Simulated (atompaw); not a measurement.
# Pseudopotential generation for Po (Z = 84): PAW (atompaw), PBE, scalar-relativistic.

Input for atompaw 4.2.0.5:

```
Po 84
GGA-PBE scalarrelativistic loggrid 2001 logderivrange -3 5 201
6 6 5 4 0 0
6 0 1
6 1 5
0 0 0
c
c
c
c
c
v
c
c
c
c
v
c
c
c
c
2
2.45 2.00 1.85 1.25
y
-0.05
n
y
-0.1
n
y
0.35
n
custom rrkj gramschmidtortho sinc
bessel
2.45
2.45
2.45
2.45
1.95
PWSCFOUT
UPFDX 0.0125d0 UPFXMIN -7.d0 UPFZMESH 84.d0
END
```

Command:

```bash
atompaw < Po.input > Po.log
```

Resulting log (summary file):

```
[... start of the log left out ...]
 Total energy
   Total                    :   -44384.58997558544070
   Valence                  :     -815.67202806551165

 PAW parameters:
       lmax =            2
         rc =    2.4597645082725972
        irc =         1496
   rc_shape =    2.0001270444573054
    rc_vloc =    1.8540333891683771
    rc_core =    1.2514869329679752
   Vloc: truncated form - Vps(r)=A.sin(qr)/r for r<rc
   Projector type: RRKJ pseudization + Gram-Schmidt ortho.
   Sinc^2 compensation charge shape zeroed at   2.0001E+00

 Number of basis functions     5
 No.   n  nodes  l      Energy         Cp coeff         Occ
  1    6    5    0   -0.1314576E+01  0.1000000E+01  0.1000000E+01
  2  999    6    0   -0.5000000E-01  0.1654017E-01  0.0000000E+00
  3    6    4    1   -0.4603878E+00  0.1000000E+01  0.5000000E+01
  4  999    5    1   -0.1000000E+00  0.1909225E-02  0.0000000E+00
  5  999    3    2    0.3500000E+00  0.1000000E+01  0.0000000E+00

 Eigenvalues of overlap operator (in the basis of projectors):
    1       -3.81314867E-02
    2        4.54028880E-05
    3        3.07228531E-01
    4        4.35782297E-01
    5        1.70675203E+00

The overlap operator has at least one negative eigenvalue!
It might be not positive definite...
Program is stopping.
This probably means that your projectors are too similar
or that your PAW basis is incomplete.
Advice: try to change your input parameters (f.i. : reference energies).
```

The run stopped because the overlap operator built from these waves and projectors is not positive definite.

The run took about 18 s on one core of a shared server CPU.
